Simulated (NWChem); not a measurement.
System: bifluoride (HF2 anion); SMILES of its parts F.[F-]

The following NWChem deck was run.

```
start job
memory heap 200 mb stack 900 mb global 1100 mb
charge -1
geometry units angstroms
  F      0.000000     0.000000    -1.150289
  H      0.000000     0.000000     0.000000
  F      0.000000     0.000000     1.150289
end
basis spherical
  F library sto-3g
  H library sto-3g
end
dft
  xc pbe0
  iterations 150
end
driver
  maxiter 120
end
task dft optimize
task dft freq
```

Parts of the log:

```
             Northwest Computational Chemistry Package (NWChem) 7.3.0
             --------------------------------------------------------

 ORDER OF PRIMARY AXIS IS BEING SET TO 4
 D4H symmetry detected

 AUTOZ failed to generate good internal coordinates.
 Cartesian coordinates will be used in optimizations.

                             Geometry "geometry" -> ""
                             -------------------------

 Output coordinates in angstroms (scale by  1.889725989 to convert to a.u.)

  No.       Tag          Charge          X              Y              Z
 ---- ---------------- ---------- -------------- -------------- --------------
    1 F                    9.0000     0.00000000     0.00000000    -1.15028900
    2 H                    1.0000     0.00000000     0.00000000     0.00000000
    3 F                    9.0000     0.00000000     0.00000000     1.15028900

 Effective nuclear repulsion energy (a.u.)      26.9122534133

      Symmetry information
      --------------------

 Group name             D4h
 Group number             28
 Group order              16
 No. of unique centers     2

                           NWChem Geometry Optimization
                           ----------------------------

 maximum gradient threshold         (gmax) =   0.000450
 rms gradient threshold             (grms) =   0.000300
 maximum cartesian step threshold   (xmax) =   0.001800
 rms cartesian step threshold       (xrms) =   0.001200
 fixed trust radius                (trust) =   0.300000
 source of zmatrix                         =

          -------------------
          Energy Minimization
          -------------------

 Using diagonal initial Hessian

          --------
          Step   0

                                 NWChem DFT Module
                                 -----------------

 Summary of "ao basis" -> "ao basis" (spherical)
 ------------------------------------------------------------------------------
       Tag                 Description            Shells   Functions and Types
 ---------------- ------------------------------  ------  ---------------------
 F                           sto-3g                  3        5   2s1p
 H                           sto-3g                  1        1   1s

      Symmetry analysis of basis
      --------------------------

        a1g         4
        a1u         0
        a2g         0
        a2u         3
        b1g         0
        b1u         0
        b2g         0
        b2u         0
        eg          2
        eu          2

            General Information
            -------------------
          SCF calculation type: DFT
          Wavefunction type:  closed shell.
          No. of atoms     :     3
          No. of electrons :    20
           Alpha electrons :    10
            Beta electrons :    10
          Charge           :    -1
          Spin multiplicity:     1
          Use of symmetry is: on ; symmetry adaption is: on
          Maximum number of iterations: 150
          AO basis - number of functions:    11
                     number of shells:     7
          Convergence on energy requested:  1.00D-06
          Convergence on density requested:  1.00D-05
          Convergence on gradient requested:  5.00D-04

              XC Information
              --------------
                         PBE0 Method XC Functional
                     Hartree-Fock (Exact) Exchange  0.250
          PerdewBurkeErnzerhof Exchange Functional  0.750
            Perdew 1991 LDA Correlation Functional  1.000 local
           PerdewBurkeErnz. Correlation Functional  1.000 non-local

             Grid Information
             ----------------
          Grid used for XC integration:  medium
          Radial quadrature: Mura-Knowles
          Angular quadrature: Lebedev.
          Tag              B.-S. Rad. Rad. Pts. Rad. Cut. Ang. Pts.
          ---              ---------- --------- --------- ---------
          F                   0.50       49           6.0       434
          H                   0.35       45           4.0       434
          Grid pruning is: on
          Number of quadrature shells:    94
          Spatial weights used:  Erf1

      Superposition of Atomic Density Guess
      -------------------------------------

 Sum of atomic energies:        -196.46946424

 Renormalizing density from      19.00 to     20

      Non-variational initial energy
      ------------------------------

 Total energy =    -201.645252
 1-e energy   =    -348.890143
 2-e energy   =     120.332637
 HOMO         =       0.169113
 LUMO         =       1.075715

      Symmetry analysis of molecular orbitals - initial
      -------------------------------------------------

  Numbering of irreducible representations:

     1 a1g         2 a1u         3 a2g         4 a2u         5 b1g
     6 b1u         7 b2g         8 b2u         9 eg         10 eu

  Orbital symmetries:

     1 a1g         2 a2u         3 a1g         4 a2u         5 a1g
     6 eu          7 eu          8 eg          9 eg         10 a2u
    11 a1g

   convergence    iter        energy       DeltaE   RMS-Dens  Diis-err
 ---------------- ----- ----------------- --------- --------- ---------
 d= 0,ls=0.0,diis     1   -196.9115638496 -2.24D+02  5.16D-02  1.31D-01
 d= 0,ls=0.0,diis     2   -196.9396914594 -2.81D-02  9.20D-03  7.05D-03
 d= 0,ls=0.0,diis     3   -196.9411925366 -1.50D-03  1.27D-04  1.08D-06
 d= 0,ls=0.0,diis     4   -196.9411927825 -2.46D-07  1.16D-06  1.55D-10

[...]

      ----------------------
      Optimization converged
      ----------------------

  Step       Energy      Delta E   Gmax     Grms     Xrms     Xmax
  ---- ---------------- -------- -------- -------- -------- --------
@    2    -196.94135026 -9.7D-09  0.00000  0.00000  0.00007  0.00016
                                     ok       ok       ok       ok

                         Geometry "geometry" -> "geometry"
                         ---------------------------------

 Output coordinates in angstroms (scale by  1.889725989 to convert to a.u.)

  No.       Tag          Charge          X              Y              Z
 ---- ---------------- ---------- -------------- -------------- --------------
    1 F                    9.0000     0.00000000     0.00000000    -1.16173406
    2 H                    1.0000     0.00000000     0.00000000     0.00000000
    3 F                    9.0000     0.00000000     0.00000000     1.16173406

 Effective nuclear repulsion energy (a.u.)      26.6471219505

      Symmetry information
      --------------------

 Group name             D4h
 Group number             28
 Group order              16
 No. of unique centers     2

[second-derivative integrals and response iterations left out]

  Vibrational analysis via the FX method

  See chapter 2 in "Molecular Vibrations" by Wilson, Decius and Cross

  Vib: Default input used

 ---------------------------- Atom information ----------------------------
     atom    #        X              Y              Z            mass
 --------------------------------------------------------------------------
    F        1  0.0000000D+00  0.0000000D+00 -2.1953590D+00  1.8998400D+01
    H        2  0.0000000D+00  0.0000000D+00  0.0000000D+00  1.0078250D+00
    F        3  0.0000000D+00  0.0000000D+00  2.1953590D+00  1.8998400D+01
 --------------------------------------------------------------------------

[unprojected Hessian and modes left out]

        Vibrational analysis via the FX method
  --- with translations and rotations projected out ---
  --- via the Eckart algorithm                      ---
 Dependent rotation vector no.                    3
  found in ECKART; assuming linear geometry
 Projected Nuclear Hessian trans-rot subspace norm:8.3959D-34
                         (should be close to zero!)

[projected Hessian left out]

 Rotational Constants
 --------------------
 A=   0.000000 cm-1  (  0.000000 K)
 B=   0.328730 cm-1  (  0.472959 K)
 C=   0.328730 cm-1  (  0.472959 K)

 Temperature                      =   298.15K
 frequency scaling parameter      =   1.0000

 Linear Molecule

 Zero-Point correction to Energy  =    9.476 kcal/mol  (  0.015101 au)
 Thermal correction to Energy     =   11.043 kcal/mol  (  0.017598 au)
 Thermal correction to Enthalpy   =   11.635 kcal/mol  (  0.018542 au)

 Total Entropy                    =   50.682 cal/mol-K
   - Translational                =   36.895 cal/mol-K (mol. weight =  39.0046)
   - Rotational                   =   13.414 cal/mol-K (symmetry #  =        2)
   - Vibrational                  =    0.373 cal/mol-K

 Cv (constant volume heat capacity) =    6.058 cal/mol-K
   - Translational                  =    2.979 cal/mol-K
   - Rotational                     =    1.986 cal/mol-K
   - Vibrational                    =    1.093 cal/mol-K

[normal modes left out]

 ----------------------------------------------------------------------------
 Normal Eigenvalue ||           Projected Infra Red Intensities
  Mode   [cm**-1]  || [atomic units] [(debye/angs)**2] [(KM/mol)] [arbitrary]
 ------ ---------- || -------------- ----------------- ---------- -----------
    1       -0.000 ||    0.025638           0.591        24.993       1.429
    2       -0.000 ||    0.012651           0.292        12.333       0.705
    3       -0.000 ||    0.012987           0.300        12.660       0.724
    4       -0.000 ||    0.012651           0.292        12.333       0.705
    5       -0.000 ||    0.012987           0.300        12.660       0.724
    6      676.080 ||    0.000000           0.000         0.000       0.000
    7     1392.458 ||    0.038814           0.895        37.837       2.163
    8     1392.458 ||    0.038814           0.895        37.837       2.163
    9     3170.657 ||    1.460659          33.699      1423.923      81.389
 ----------------------------------------------------------------------------
```

Level: PBE0/STO-3G. Sets without diffuse functions describe the anion's extra electron poorly. The highest occupied level is positive, so the extra electron may be held by the finite basis.
